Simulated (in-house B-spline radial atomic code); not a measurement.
# Ionising Ra VI (Ra5+) with different functionals

Computed with a radial B-spline atomic code at the basis-set limit: scalar-relativistic (spin-free X2C) Hamiltonian, Fermi nucleus of rms radius 5.7211 fm, spin-polarised at highest spin, spherical fractional occupations for the functionals, the average over the highest-spin determinants for Hartree-Fock. The ionisation energy is the difference of two self-consistent energies, [Xe] 4f14 5d10 6s2 6p3 → [Xe] 4f14 5d10 6s2 6p2, without Breit or QED terms; ε is the level of the shell that loses the electron (its least bound occupied spin orbital). There is no spin-orbit coupling in this Hamiltonian.

Hybrids are left out here: with spherical fractional occupations of an open shell their exact exchange keeps a self-interaction that integer-occupation calculations don't have.

| method | rung | ΔSCF (eV) | -ε(6p) (eV) |
| --- | --- | --- | --- |
| Hartree-Fock | Hartree-Fock | 68.04 | 68.35 |
| LDA VWN5 | LDA | 68.58 | 62.79 |
| LDA PW92 | LDA | 68.57 | 62.78 |
| LDA exchange-only | LDA | ? | ? |
| PBE | GGA | 68.37 | 62.65 |
| PBEsol | GGA | ? | ? |
| BLYP | GGA | 68.11 | 62.33 |
| RPBE | GGA | 68.33 | 62.62 |
| PW91 | GGA | 68.46 | 62.72 |
| BP86 | GGA | 68.48 | 62.73 |
| AM05 | GGA | 68.44 | 62.69 |
| OLYP | GGA | 68.49 | 62.76 |
| TPSS | meta-GGA | 68.39 | 62.72 |
| SCAN | meta-GGA | 68.99 | 63.35 |
| r2SCAN | meta-GGA | 68.87 | 63.24 |
| revTPSS | meta-GGA | 68.47 | 62.81 |

**Question.** What does LDA exchange-only give?

**Answer.** ΔSCF 67.37 eV, and -ε(6p) = 61.62 eV.

**Question.** What does PBEsol give?

**Answer.** ΔSCF 68.45 eV, and -ε(6p) = 62.71 eV.

**Question.** How do they compare with the NIST value?

**Answer.** NIST lists 64 eV ± 2 (tabulated theory, ground level to ground level). Errors run from +3.37 to +4.99 eV. The correlated functionals all miss on the same side by more than they spread, so the cause is common to them (spin-orbit coupling, Breit-QED terms, multiplet and fine-structure energies, or a listed next ion that isn't the cheapest removal here) and closeness doesn't rank the functionals. Hartree-Fock also lacks correlation.

Timing: 16 timed runs behind this took 0.52 to 1 s of wall time each (median 0.6 s), on one thread (processor not recorded).
